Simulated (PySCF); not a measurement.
PySCF input (M06-2X/def2-TZVPD):

```python
from pyscf import gto, scf, dft

mol = gto.M(
    atom='''
    Na   -0.94533733   -0.37410491   -0.72509004
    O     1.15903644    0.34829250    0.88122968
    H     1.12641913    1.32881402    0.92615296
    ''',
    basis='def2-tzvpd',
    charge=0,
    spin=2,
    verbose=4,
)

mf = dft.UKS(mol, xc='m062x').density_fit(auxbasis='def2-universal-jkfit')
mf.grids.level = 4
mf.conv_tol = 1e-9
mf.max_cycle = 100
mf.max_memory = 1500
mf.kernel()
if not mf.converged:
    mf = mf.newton()
    mf.kernel(mf.make_rdm1())
for _ in range(2):
    mo, _, stable, _ = mf.stability(return_status=True)
    if stable:
        break
    mf.kernel(mf.make_rdm1(mo, mf.mo_occ))
mf.analyze()
```

End of the output:

```
Extra cycle  E= -237.983218029102  delta_E= -7.45e-12  |g|= 1.83e-06  |ddm|= 9.64e-06
converged SCF energy = -237.983218029102  <S^2> = 2.0041974  2S+1 = 3.002797
uhf_internal: lowest eigs of H = [0.01641289 0.1609173  0.17720079]
<class 'pyscf.df.df_jk.DFUKS'> wavefunction is stable in the internal stability analysis
**** SCF Summaries ****
Total Energy =                        -237.983218029102318
Nuclear Repulsion Energy =              23.128486191928417
One-electron Energy =                 -377.816034697552368
Two-electron Energy =                  116.704330476521648
Two-electron Coulomb Energy =          139.937642199740566
DFT Exchange-Correlation Energy =      -23.233311723218925
HOMO-LUMO gap [eV] =                     0.144825346109830
**** MO energy ****
                             alpha | beta                alpha | beta
MO #1   energy= -39.1599345049655  | -39.1575445681549  occ= 1 | 1
MO #2   energy= -19.7284937655722  | -19.7111715461046  occ= 1 | 1
MO #3   energy= -2.40986476634178  | -2.40576821563069  occ= 1 | 1
MO #4   energy= -1.28592377642613  | -1.28520183213086  occ= 1 | 1
MO #5   energy= -1.28589154712161  | -1.2851881024378   occ= 1 | 1
MO #6   energy= -1.28560586522293  | -1.28482205168432  occ= 1 | 1
MO #7   energy= -1.17356935773113  | -1.08647967446159  occ= 1 | 1
MO #8   energy= -0.593755188682508 | -0.560863152026862 occ= 1 | 1
MO #9   energy= -0.53391406444706  | -0.436379754259278 occ= 1 | 1
MO #10  energy= -0.475876849778949 | -0.134741455870333 occ= 1 | 0
MO #11  energy= -0.140063689217925 | -0.0221674637810523 occ= 1 | 0
MO #12  energy= -0.0111706106943302 | 0.0362131383186697 occ= 0 | 0
MO #13  energy= -0.00538222435288246 | 0.0530339467557685 occ= 0 | 0
MO #14  energy= -0.00324646155299781 | 0.0633820328125797 occ= 0 | 0
MO #15  energy= 0.0254582957365807 | 0.0751804802231232 occ= 0 | 0
MO #16  energy= 0.0295683505731163 | 0.0784520699826517 occ= 0 | 0
MO #17  energy= 0.0341830681412601 | 0.0885145463435091 occ= 0 | 0
MO #18  energy= 0.0537731162408909 | 0.113039470267866  occ= 0 | 0
MO #19  energy= 0.0714944646292624 | 0.141848164677473  occ= 0 | 0
MO #20  energy= 0.0917476505479784 | 0.152587073841118  occ= 0 | 0
MO #21  energy= 0.110070263794581  | 0.175065871122917  occ= 0 | 0
MO #22  energy= 0.147644389265737  | 0.198339957225294  occ= 0 | 0
MO #23  energy= 0.177672081966905  | 0.198883041368087  occ= 0 | 0
MO #24  energy= 0.183641508769242  | 0.246693506509675  occ= 0 | 0
MO #25  energy= 0.193586149223838  | 0.265639088091006  occ= 0 | 0
MO #26  energy= 0.20515594276526   | 0.286300531475979  occ= 0 | 0
MO #27  energy= 0.212764901238141  | 0.30564097902176   occ= 0 | 0
MO #28  energy= 0.214667577719365  | 0.308716681282019  occ= 0 | 0
MO #29  energy= 0.2328706201602    | 0.311482033641731  occ= 0 | 0
MO #30  energy= 0.251323408658328  | 0.327649112035415  occ= 0 | 0
MO #31  energy= 0.254154425950963  | 0.328501205807871  occ= 0 | 0
MO #32  energy= 0.297874203549632  | 0.348361536836105  occ= 0 | 0
MO #33  energy= 0.325266288865527  | 0.399134478151707  occ= 0 | 0
MO #34  energy= 0.337944141578376  | 0.434659097356614  occ= 0 | 0
MO #35  energy= 0.455723502358869  | 0.446753399404879  occ= 0 | 0
MO #36  energy= 0.479170612985491  | 0.484549436649618  occ= 0 | 0
MO #37  energy= 0.480072520986949  | 0.491526542171557  occ= 0 | 0
MO #38  energy= 0.508111248471124  | 0.514950870604671  occ= 0 | 0
MO #39  energy= 0.559736922980761  | 0.568692705530921  occ= 0 | 0
MO #40  energy= 0.640541634081266  | 0.637706920402704  occ= 0 | 0
MO #41  energy= 0.688446679209612  | 0.661326084067088  occ= 0 | 0
MO #42  energy= 0.750334299957295  | 0.766080517792382  occ= 0 | 0
MO #43  energy= 0.795686670532987  | 0.833710703551255  occ= 0 | 0
MO #44  energy= 0.948998790832981  | 0.935986843710509  occ= 0 | 0
MO #45  energy= 1.06230618954892   | 1.09221626663504   occ= 0 | 0
MO #46  energy= 1.06446894007588   | 1.09758191319926   occ= 0 | 0
MO #47  energy= 1.08053735103326   | 1.11851124713904   occ= 0 | 0
MO #48  energy= 1.09464712722417   | 1.13382302131341   occ= 0 | 0
MO #49  energy= 1.15151199330917   | 1.18485066273608   occ= 0 | 0
MO #50  energy= 1.28406275618011   | 1.31489056491247   occ= 0 | 0
MO #51  energy= 1.28492380451255   | 1.31565832762155   occ= 0 | 0
MO #52  energy= 1.33453048171208   | 1.36482092721015   occ= 0 | 0
MO #53  energy= 1.53353599209057   | 1.53674885222277   occ= 0 | 0
MO #54  energy= 1.59065614663284   | 1.60229647943712   occ= 0 | 0
MO #55  energy= 1.7214811943425    | 1.7381752744385    occ= 0 | 0
MO #56  energy= 1.73490626720662   | 1.75270006121174   occ= 0 | 0
MO #57  energy= 1.74923786594722   | 1.79191832337803   occ= 0 | 0
MO #58  energy= 2.09022537418292   | 2.10620415714962   occ= 0 | 0
MO #59  energy= 2.14871793603813   | 2.15246791430742   occ= 0 | 0
MO #60  energy= 2.45779087197435   | 2.45549481257529   occ= 0 | 0
MO #61  energy= 2.68525528228096   | 2.74800021611083   occ= 0 | 0
MO #62  energy= 2.74133101874867   | 2.78987547773404   occ= 0 | 0
MO #63  energy= 2.85279584724924   | 2.87910205284093   occ= 0 | 0
MO #64  energy= 3.00393465407913   | 3.04454724807346   occ= 0 | 0
MO #65  energy= 3.66406233805714   | 3.66270732953142   occ= 0 | 0
MO #66  energy= 3.749204667348     | 3.77351405788439   occ= 0 | 0
MO #67  energy= 5.05651932315376   | 5.0864308847353    occ= 0 | 0
MO #68  energy= 5.05876814032636   | 5.09040534142489   occ= 0 | 0
MO #69  energy= 5.07789083989086   | 5.11378905548069   occ= 0 | 0
MO #70  energy= 5.07956374448226   | 5.13984577295136   occ= 0 | 0
MO #71  energy= 5.33221189528332   | 5.38027865240244   occ= 0 | 0
MO #72  energy= 5.37987336396927   | 5.38746331968086   occ= 0 | 0
MO #73  energy= 5.79958466653824   | 5.80335048590002   occ= 0 | 0
MO #74  energy= 5.80012028427673   | 5.80395913398322   occ= 0 | 0
MO #75  energy= 5.80821102224829   | 5.81274501684646   occ= 0 | 0
MO #76  energy= 5.81437596326465   | 5.81905342152483   occ= 0 | 0
MO #77  energy= 5.83654805590618   | 5.84175824678321   occ= 0 | 0
MO #78  energy= 6.02980579288256   | 6.10697557765126   occ= 0 | 0
MO #79  energy= 6.26896327481663   | 6.39214655569445   occ= 0 | 0
MO #80  energy= 6.29125272438079   | 6.41489720266541   occ= 0 | 0
MO #81  energy= 6.35169686583966   | 6.46226564244173   occ= 0 | 0
MO #82  energy= 6.42947902131887   | 6.47558274940408   occ= 0 | 0
MO #83  energy= 6.87484129391152   | 6.90183915200087   occ= 0 | 0
MO #84  energy= 43.552192089341    | 43.5537487635495   occ= 0 | 0

To work with the spin densities directly, `use mulliken_meta_spin()` only printing them here.

 ** Mulliken spin pop alpha/beta on meta-lowdin orthogonal AOs **
 ** Mulliken Spin Density (per AO)  **
spin_pop of  0 Na 1s        0.00000
spin_pop of  0 Na 2s        0.00024
spin_pop of  0 Na 3s        0.96458
spin_pop of  0 Na 4s        0.00034
spin_pop of  0 Na 5s       -0.00015
spin_pop of  0 Na 2px       0.00001
spin_pop of  0 Na 2py       0.00003
spin_pop of  0 Na 2pz       0.00002
spin_pop of  0 Na 3px       0.00092
spin_pop of  0 Na 3py       0.00113
spin_pop of  0 Na 3pz       0.00038
spin_pop of  0 Na 4px       0.00001
spin_pop of  0 Na 4py      -0.00001
spin_pop of  0 Na 4pz       0.00000
spin_pop of  0 Na 5px       0.00013
```
